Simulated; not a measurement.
Reaction (ligand exchange at the Si–N bond): `O[SiH](O)N[SiH2]F` + `CN[SiH2]F` → `CN([SiH2]F)[SiH](O)O` + `N[SiH2]F`

Isolated molecules relaxed with PBE0-D4/def2-TZVP; ΔE leaves out vibrations. CCSD(T)/CBS is the MP2 limit (def2-TZVPP, def2-QZVPP) plus CCSD(T) − MP2 in def2-TZVPP, frozen cores. Functionals use def2-TZVPP. Each species was taken in one conformer, which may not be the lowest.

| level | ΔE (kJ/mol) |
| --- | --- |
| r2SCAN-D4 | 5.1 |
| HF/CBS(def2) | 13.3 |

(1) What does CCSD(T)/CBS give? (Estimate.)

Largest T1 diagnostic among the species: 0.012.

Answers

(1) Computed: +5.2 kJ/mol. The listed levels differ from it by -0.1, 8.1 kJ/mol.

The D4 term adds −5.1 kJ/mol with B3LYP and −2.9 kJ/mol with PBE0; it sums over pairs of atoms, weighted by their polarisabilities, and B3LYP, whose exchange is more repulsive, gets the larger term. In def2-TZVPP, CCSD(T) changes the Hartree–Fock value by −8.5 kJ/mol (the triples alone add −1.5 kJ/mol) and MP2 changes it by −9.4 kJ/mol.

B3LYP here is the variant with VWN-RPA as its local correlation; programs differ in this.

CCSD(T)/CBS has its own doubt, a few kJ/mol and more with outer-core shells, so smaller differences from it don't rank the levels.

Wall times of runs on species here (7 to 15 atoms): PBE0-D4/def2-TZVPP single point (4 runs), 1.8 to 15 s each on 2 threads, plus one NVIDIA H100 GPU for 2 of the runs; PBE0-D4/def2-TZVP vibrational analysis (2 runs), 43 s to 3.2 min each on 2 threads. The processor was AMD EPYC 7R13 (where recorded). Some hosts and some GPUs were shared, and the program was a development build.
